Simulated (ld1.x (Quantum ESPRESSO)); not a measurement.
**Pseudopotential generation for cobalt (Co): TM, PBE, fully relativistic.**

Input for ld1.x (Quantum ESPRESSO) 7.5:

```
&input
   title='Co', zed=27., rel=2, dft='PBE', iswitch=3,
   config='[Ar] 3d6 4s0 4p0', rel_dist='average',
   nld=5, rlderiv=2.45, eminld=-5.0, emaxld=5.0, deld=0.02
 /
 &inputp
   pseudotype=2, tm=.true., lloc=0,
   nlcc=.true., new_core_ps=.true.,
   file_pseudopw='Co.UPF', file_wfcaegen='ae.wfc', file_wfcncgen='nc.wfc', file_beta='beta', file_chi='chi'
 /
3
4P  2  1   0.00   0.00  2.25  2.25  0.0
3D  3  2   6.00   0.00  1.45  1.45  0.0
4S  1  0   0.00   0.00  2.05  2.05  0.0
 &test
   configts(1)='3d6 4s0 4p0'
 /
```

Command:

```bash
ld1.x < Co.in > Co.out
```

Output (shortened: banner, matrices, multipoles, cross overlaps and the repeated all-electron block are left out):

```
[... start of the log left out ...]
      Generating local pot.: lloc=0, matching radius rcloc =   2.0500

      Computing core charge for nlcc:

       r > 0.46 : true rho core
      Core charge pseudized with two Bessel functions
      Integrated core pseudo-charge :  10.84

     Fully relativistic calculation: |psi|^2

     Wfc 4P LC norm =  0.99994774 SC norm =  0.00005169 missing  0.00000057

     Wfc 4P LC norm =  0.99994826 SC norm =  0.00004540 missing  0.00000634

     Wfc 3D LC norm =  0.99975892 SC norm =  0.00024105 missing  0.00000003

     Wfc 3D LC norm =  0.99976047 SC norm =  0.00023921 missing  0.00000032

      Wfc   4P  rcut= 2.235  Using Troullier-Martins method

      Wfc   4P  rcut= 2.235  Using Troullier-Martins method

      Wfc   3D  rcut= 1.461  Using Troullier-Martins method

      Wfc   3D  rcut= 1.461  Using Troullier-Martins method

     ------------------- End of pseudopotential generation -------------------

     Computing logarithmic derivative in   2.45452

 %%%%%%%%%%%%%%%%%%%%%%%%%%%%%%%%%%%%%%%%%%%%%%%%%%%%%%%%%%%%%%%%%%%%%%%%%%%%%%
     Error in routine run_pseudo (1):
     Errors in PS-KS equation
 %%%%%%%%%%%%%%%%%%%%%%%%%%%%%%%%%%%%%%%%%%%%%%%%%%%%%%%%%%%%%%%%%%%%%%%%%%%%%%

     stopping ...
```

The run stopped because the pseudo-atom solver did not find the valence states with the expected number of nodes, which is the usual sign of a ghost state.

The run took about 0.56 s on one core of a shared server CPU.
